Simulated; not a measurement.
Two spin states of each member, Al-XY, Y = H. Isolated molecules, 0 K electronic values unless said otherwise. Strings in code marks are SMILES.

Quantity: adiabatic spin-state energy, in eV. Coupled cluster starts from unrestricted HF for open shells and from restricted HF for singlets.

A: `C=[CH][AlH-]`: multiplicity 3 minus multiplicity 1
B: `[AlH-][SH]`: multiplicity 3 minus multiplicity 1
C: `[AlH-][Cl]`: multiplicity 3 minus multiplicity 1

Order them by adiabatic spin-state energy (lowest first) at the level frozen-core SC-NEVPT2@CASSCF(2e,2o)/aug-cc-pVTZ // B3LYP-D3(BJ)/def2-TZVPD.

A (0.64 eV), B (1.01 eV), C (1.04 eV)
